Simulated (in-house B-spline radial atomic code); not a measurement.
RPA and G0W0 on BHandHLYP: the oganesson ion Og⁷⁺

Configuration [Rn] 5f14 6d10 7s1, highest spin, mean-field start BHandHLYP. Computed with an all-electron radial atomic-structure program (B-spline basis): all electrons, scalar-relativistic (spin-free one-electron X2C), finite nucleus, each spin shell either full or empty, empty states to l = 9 with an (l + 1/2)⁻⁴ tail; G0W0 by contour deformation at full frequency.

The configuration is carried over from the isoelectronic series.

Without the two-electron picture change, the correlation of inner shells comes somewhat too large for so heavy an element.

Command:
```bash
python run_gw.py task.json out
```
Settings (radii: box in bohr, nucleus in fm):
```
Z                        118
electrons                111
configuration            [Rn] 5f14 6d10 7s1
hamiltonian              x2c
method                   bhandhlyp
lmax                     9
rms_radius               6.13519
spin_polarised           True
box_radius               8.41
intervals                65
```

Cost of the run: 23 s on 1 thread of Arm Neoverse N1, on a shared host.

Energies (hartree):

```
                                     term         value
                         mean-field total  -54312.06541
Hartree-Fock functional on these orbitals  -54296.79651
                      direct second order       -12.213
                    second-order exchange        2.9432
                         SOSEX correction        2.8212
```

Task: What is the RPA correlation energy, and what remains with SOSEX?

Result: RPA gives -10.982 hartree (-2.69 eV per electron); RPA + SOSEX gives -8.1607, and the second-order doubles -9.2699 hartree (no singles). SOSEX takes back 26 % of the RPA value.

Quasi-particle levels (eV):

```tsv
level	occupied	mean field	Σx - vxc	Σc	QP weight	G0W0
7s up	yes	-104.13	-2.03	?	?	?
6d down	yes	-117.60	-3.65	-0.95	0.966	-122.20
6d up	yes	-118.33	-3.93	-0.54	0.918	-122.81
7s down	no	-96.38	4.98	-2.83	0.975	-94.22
```

G0W0 = mean field + (Σx - vxc) + Σc, with Σc (partial-wave tail included) taken at the quasi-particle energy. Only the outer levels were computed. Levels of low weight are left out.

Task: Where does G0W0 put 7s up?

Result: At -108.11 eV, with Σc = -1.94 eV and a quasi-particle weight of 0.975.
